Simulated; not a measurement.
## Nudged elastic band run: ClH$_{5}$O$_{4}$Zr

Input:

```yaml
crystal:
  periodic: [false, false, false]
  atoms:
    - { symbol: Zr, position_ang: [-0.103232, 0.012104, 0.299898] }
    - { symbol: Cl, position_ang: [-0.368737, -0.120551, 2.717744] }
    - { symbol: O, position_ang: [1.742511, -0.163708, -0.39841] }
    - { symbol: H, position_ang: [2.11041, -0.858032, -0.951302] }
    - { symbol: O, position_ang: [-1.223496, 1.276699, -0.599371] }
    - { symbol: H, position_ang: [-1.59933, 2.002368, -1.094177] }
    - { symbol: O, position_ang: [-0.799072, -1.696574, -0.20563] }
    - { symbol: H, position_ang: [-1.24548, -2.520642, -0.390902] }
    - { symbol: O, position_ang: [1.212464, 1.858859, 1.078841] }
    - { symbol: H, position_ang: [2.058085, 1.531328, 0.728866] }
    - { symbol: H, position_ang: [1.255776, 1.775449, 2.042541] }
basis:
  gaussian: { orbitals: def2-SVP }
hamiltonian:
  xc: pbe0
  dispersion: d4
neb:
  order_check: false
  images: 7
  f_tol: 0.05
  max_iterations: 60
  final_atoms:
    - { symbol: Zr, position_ang: [0.39945738, 0.10798947, -0.20973188] }
    - { symbol: Cl, position_ang: [-1.08637382, 1.04733109, 2.92804904] }
    - { symbol: O, position_ang: [1.71604178, -0.19769287, -1.57303958] }
    - { symbol: H, position_ang: [2.14288141, -0.45079925, -2.38999721] }
    - { symbol: O, position_ang: [-0.91433467, 1.3335023, -0.87833194] }
    - { symbol: H, position_ang: [-1.68681504, 1.88302632, -0.99914562] }
    - { symbol: O, position_ang: [-0.3751627, -1.57330775, 0.28932661] }
    - { symbol: H, position_ang: [-0.91386819, -2.24824515, 0.70064118] }
    - { symbol: O, position_ang: [1.36352733, 0.91418326, 1.34629305] }
    - { symbol: H, position_ang: [2.24702503, 1.18966046, 1.60089012] }
    - { symbol: H, position_ang: [0.14752049, 1.09165214, 2.41314424] }
  initial_path:
    images:
      - { positions_ang: [[-0.103232, 0.012104, 0.299898], [-0.368737, -0.120551, 2.717744], [1.742511, -0.163708, -0.39841], [2.11041, -0.858032, -0.951302], [-1.223496, 1.276699, -0.599371], [-1.59933, 2.002368, -1.094177], [-0.799072, -1.696574, -0.20563], [-1.24548, -2.520642, -0.390902], [1.212464, 1.858859, 1.078841], [2.058085, 1.531328, 0.728866], [1.255776, 1.775449, 2.042541]] }
      - { positions_ang: [[-0.07693845, 0.00835388, 0.22516655], [-0.28089397, -0.08397517, 2.75599907], [1.79651702, -0.12525866, -0.46759359], [2.15170348, -0.88431144, -0.90852743], [-1.15966444, 1.37735058, -0.62745264], [-1.6806183, 1.86339157, -1.05518851], [-0.8414609, -1.69711209, -0.32371704], [-1.29122913, -2.42964696, -0.2691876], [1.21935821, 1.86384045, 0.99359858], [2.0468604, 1.54116532, 0.87419687], [1.15626507, 1.66350252, 2.03080374]] }
      - { positions_ang: [[-0.0506449, 0.00460376, 0.15043511], [-0.19305095, -0.04739934, 2.79425414], [1.85052304, -0.08680932, -0.53677717], [2.19299697, -0.91059088, -0.86575286], [-1.09583287, 1.47800216, -0.65553429], [-1.7619066, 1.72441514, -1.01620001], [-0.8838498, -1.69765018, -0.44180408], [-1.33697826, -2.33865192, -0.1474732], [1.22625243, 1.86882191, 0.90835615], [2.0356358, 1.55100263, 1.01952773], [1.05675415, 1.55155604, 2.01906647]] }
      - { positions_ang: [[-0.02435135, 0.00085364, 0.07570366], [-0.10520792, -0.01082351, 2.83250921], [1.90452905, -0.04835998, -0.60596076], [2.23429045, -0.93687032, -0.82297829], [-1.03200131, 1.57865374, -0.68361593], [-1.8431949, 1.58543871, -0.97721152], [-0.9262387, -1.69818827, -0.55989112], [-1.38272739, -2.24765689, -0.0257588], [1.23314664, 1.87380336, 0.82311373], [2.0244112, 1.56083995, 1.1648586], [0.95724322, 1.43960956, 2.00732921]] }
      - { positions_ang: [[0.00194219, -0.00289648, 0.00097222], [-0.01736489, 0.02575232, 2.87076428], [1.95853507, -0.00991064, -0.67514435], [2.27558393, -0.96314976, -0.78020372], [-0.96816975, 1.67930532, -0.71169757], [-1.9244832, 1.44646227, -0.93822303], [-0.9686276, -1.69872636, -0.67797815], [-1.42847652, -2.15666185, 0.09595561], [1.24004085, 1.87878482, 0.73787131], [2.0131866, 1.57067726, 1.31018946], [0.85773229, 1.32766308, 1.99559195]] }
      - { positions_ang: [[0.10132099, 0.02482501, -0.05170381], [-0.28461712, 0.28114701, 2.88508547], [1.89791175, -0.0568562, -0.89961816], [2.2424083, -0.83506213, -1.18265209], [-0.95471098, 1.59285457, -0.75335616], [-1.86506616, 1.55560328, -0.95345367], [-0.82026137, -1.6673717, -0.43615196], [-1.29982443, -2.17955767, 0.247127], [1.27091247, 1.63763443, 0.88997674], [2.07164621, 1.47542306, 1.38286463], [0.68017934, 1.26866034, 2.09998002]] }
      - { positions_ang: [[0.20069978, 0.05254649, -0.10437983], [-0.55186935, 0.53654171, 2.89940666], [1.83728842, -0.10380176, -1.12409196], [2.20923267, -0.7069745, -1.58510047], [-0.94125221, 1.50640381, -0.79501475], [-1.80564912, 1.6647443, -0.96868432], [-0.67189515, -1.63601705, -0.19432577], [-1.17117235, -2.2024535, 0.39829839], [1.30178409, 1.39648404, 1.04208218], [2.13010582, 1.38016886, 1.45553979], [0.50262639, 1.20965761, 2.20436809]] }
      - { positions_ang: [[0.30007858, 0.08026798, -0.15705586], [-0.81912159, 0.7919364, 2.91372785], [1.7766651, -0.15074731, -1.34856577], [2.17605704, -0.57888688, -1.98754884], [-0.92779344, 1.41995305, -0.83667335], [-1.74623208, 1.77388531, -0.98391497], [-0.52352892, -1.6046624, 0.04750042], [-1.04252027, -2.22534933, 0.54946979], [1.33265571, 1.15533365, 1.19418761], [2.18856542, 1.28491466, 1.52821495], [0.32507344, 1.15065487, 2.30875617]] }
      - { positions_ang: [[0.39945738, 0.10798947, -0.20973188], [-1.08637382, 1.04733109, 2.92804904], [1.71604178, -0.19769287, -1.57303958], [2.14288141, -0.45079925, -2.38999721], [-0.91433467, 1.3335023, -0.87833194], [-1.68681504, 1.88302632, -0.99914562], [-0.3751627, -1.57330775, 0.28932661], [-0.91386819, -2.24824515, 0.70064118], [1.36352733, 0.91418326, 1.34629305], [2.24702503, 1.18966046, 1.60089012], [0.14752049, 1.09165214, 2.41314424]] }
```

Command:

```bash
$ dft run input.yaml --threads 4 --pin off --max-ram 5120MiB --backend cpu --events-out ev --progress --plain --runs-dir out
```

Output, in part (warnings, iteration lines, the closing report on the highest movable image, with atoms numbered from 0):

```
NEB end point (image 0): max|allowed force component| = 1.420e-2 eV/Å (the criterion of neb.relax_end_points is 1.000e-2)
NEB end point (image 8): max|allowed force component| = 2.447e-2 eV/Å (the criterion of neb.relax_end_points is 1.000e-2)
NEB iter   1: max|band force component| = 1.446e1 eV/Å  barrier→ = 4.1672 eV  barrier← = 3.2890 eV  Δτ_max = 0.2000 Å  (257 SCF iters)
NEB iter   2: max|band force component| = 4.493e0 eV/Å  barrier→ = 2.0629 eV  barrier← = 1.1847 eV  Δτ_max = 0.2000 Å  (228 SCF iters)
NEB iter   3: max|band force component| = 1.811e0 eV/Å  barrier→ = 1.1657 eV  barrier← = 0.2875 eV  Δτ_max = 0.1973 Å  (221 SCF iters)
NEB iter   4: max|band force component| = 3.139e0 eV/Å  barrier→ = 0.9286 eV  barrier← = 0.0504 eV  Δτ_max = 0.1011 Å  (210 SCF iters)
NEB iter   5: max|band force component| = 1.114e0 eV/Å  barrier→ = 0.9206 eV  barrier← = 0.0424 eV  Δτ_max = 0.1984 Å  (211 SCF iters)
NEB iter   6: max|band force component| = 2.637e0 eV/Å  barrier→ = 0.9121 eV  barrier← = 0.0339 eV  Δτ_max = 0.1002 Å  (214 SCF iters)
NEB iter   7: max|band force component| = 7.884e-1 eV/Å  barrier→ = 0.9047 eV  barrier← = 0.0265 eV  Δτ_max = 0.1990 Å  (208 SCF iters)
NEB iter   8: max|band force component| = 8.895e-1 eV/Å  barrier→ = 0.8973 eV  barrier← = 0.0191 eV  Δτ_max = 0.1992 Å  (223 SCF iters)
NEB iter   9: max|band force component| = 1.216e0 eV/Å  barrier→ = 0.8967 eV  barrier← = 0.0185 eV  Δτ_max = 0.1014 Å  (216 SCF iters)
NEB iter  10: max|band force component| = 4.231e-1 eV/Å  barrier→ = 0.8921 eV  barrier← = 0.0139 eV  CI = image 7  Δτ_max = 0.2000 Å  (216 SCF iters)
NEB iter  11: max|band force component| = 4.199e-1 eV/Å  barrier→ = 0.8898 eV  barrier← = 0.0116 eV  CI = image 7  Δτ_max = 0.2000 Å  (220 SCF iters)
NEB iter  12: max|band force component| = 7.973e-1 eV/Å  barrier→ = 0.8882 eV  barrier← = 0.0100 eV  CI = image 7  Δτ_max = 0.1013 Å  (220 SCF iters)
NEB iter  13: max|band force component| = 2.871e-1 eV/Å  barrier→ = 0.8876 eV  barrier← = 0.0094 eV  CI = image 7  Δτ_max = 0.1881 Å  (216 SCF iters)
NEB iter  14: max|band force component| = 4.460e-1 eV/Å  barrier→ = 0.8870 eV  barrier← = 0.0088 eV  CI = image 7  Δτ_max = 0.1012 Å  (222 SCF iters)
NEB iter  15: max|band force component| = 1.343e-1 eV/Å  barrier→ = 0.8865 eV  barrier← = 0.0083 eV  CI = image 7  Δτ_max = 0.1573 Å  (222 SCF iters)
NEB iter  16: max|band force component| = 1.970e-1 eV/Å  barrier→ = 0.8862 eV  barrier← = 0.0080 eV  CI = image 7  Δτ_max = 0.0803 Å  (215 SCF iters)
NEB iter  17: max|band force component| = 1.815e-1 eV/Å  barrier→ = 0.8861 eV  barrier← = 0.0079 eV  CI = image 7  Δτ_max = 0.0783 Å  (216 SCF iters)
NEB iter  18: max|band force component| = 1.439e-1 eV/Å  barrier→ = 0.8860 eV  barrier← = 0.0078 eV  CI = image 7  Δτ_max = 0.0398 Å  (218 SCF iters)
NEB iter  19: max|band force component| = 8.944e-2 eV/Å  barrier→ = 0.8859 eV  barrier← = 0.0077 eV  CI = image 7  Δτ_max = 0.0394 Å  (204 SCF iters)
NEB iter  20: max|band force component| = 6.713e-2 eV/Å  barrier→ = 0.8858 eV  barrier← = 0.0076 eV  CI = image 7  Δτ_max = 0.0396 Å  (196 SCF iters)
NEB iter  21: max|band force component| = 5.400e-2 eV/Å  barrier→ = 0.8858 eV  barrier← = 0.0076 eV  CI = image 7  Δτ_max = 0.0394 Å  (195 SCF iters)
NEB iter  22: max|band force component| = 5.497e-2 eV/Å  barrier→ = 0.8857 eV  barrier← = 0.0075 eV  CI = image 7  Δτ_max = 0.0198 Å  (212 SCF iters)
NEB iter  23: max|band force component| = 2.364e-2 eV/Å  barrier→ = 0.8857 eV  barrier← = 0.0075 eV  CI = image 7  Δτ_max = 0.0000 Å  (430 SCF iters)
Total energy: -22056.79464006 eV, -810.5722523898 hartree
Atom 0 at     0.340803     0.130079    -0.116749 Å, force    -0.002150     0.000114    -0.000436 eV/Å
Atom 1 at    -1.078531     0.949609     2.598818 Å, force    -0.007200    -0.000352     0.000727 eV/Å
Atom 2 at     1.684248    -0.155449    -1.454093 Å, force     0.000608    -0.004008     0.001887 eV/Å
Atom 3 at     2.122392    -0.447901    -2.251641 Å, force    -0.000534     0.003055    -0.001315 eV/Å
Atom 4 at    -0.946278     1.325310    -0.886890 Å, force     0.001727     0.001087    -0.002514 eV/Å
Atom 5 at    -1.738769     1.852371    -0.977966 Å, force    -0.001182    -0.001132     0.001614 eV/Å
Atom 6 at    -0.375612    -1.598453     0.307380 Å, force    -0.000687     0.000414    -0.000783 eV/Å
Atom 7 at    -0.954718    -2.245227     0.708457 Å, force     0.000795    -0.000272     0.000641 eV/Å
Atom 8 at     1.407292     0.962192     1.404754 Å, force    -0.000221     0.000163     0.001996 eV/Å
Atom 9 at     2.309956     1.226939     1.598348 Å, force     0.000019     0.000128     0.000392 eV/Å
Atom 10 at     0.269114     1.097831     2.297678 Å, force     0.008825     0.000802    -0.002208 eV/Å
Dipole moment:     0.319473    -0.079209    -0.333541 e Å
```

The run converged. The top lies less than 8 meV above the higher end, about what the thresholds resolve: that end is a shoulder or a very shallow well. A vibrational analysis at the climbing image gives one clearly imaginary mode, 83i cm⁻¹: a first-order saddle point. The orbitals stay closed-shell, which can raise the energy where a bond breaks towards radicals; this wasn't checked here.

Final band (atoms are numbered from 1 in the order of the input):

```tsv
image	path coordinate (Å)	energy (eV)	Zr1–Cl2 (Å)	O9–H11 (Å)	Cl2–H11 (Å)
0	0.00	0.00	2.44	0.97	2.59
1	0.65	0.01	2.45	0.97	2.53
2	1.30	0.07	2.46	0.97	2.49
3	1.95	0.16	2.48	0.97	2.47
4	2.60	0.25	2.51	0.97	2.40
5	3.25	0.32	2.56	0.98	2.17
6	3.90	0.56	2.76	1.04	1.82
7	4.55	0.89	3.17	1.45	1.39
8	5.01	0.88	3.60	1.63	1.34
```

The run took 7.7 min on 4 threads of Arm Neoverse V1, with other jobs on the host, peak memory 0.36 GiB.
